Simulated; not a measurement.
The gradient vanishes at this geometry of GaCl3.

```xyz
4

Ga    -0.0001     0.0000     0.0000
Cl     2.1307     0.0000     0.0000
Cl    -1.0653     1.8454     0.0000
Cl    -1.0653    -1.8454     0.0000
```
Charge 0, spin multiplicity 1.

Q: Minimum or saddle, according to PBE/def2-TZVP, restricted as run?

A: Minimum. Vibrational wavenumbers (cm⁻¹): 118, 118, 133, 360, 449, 449.
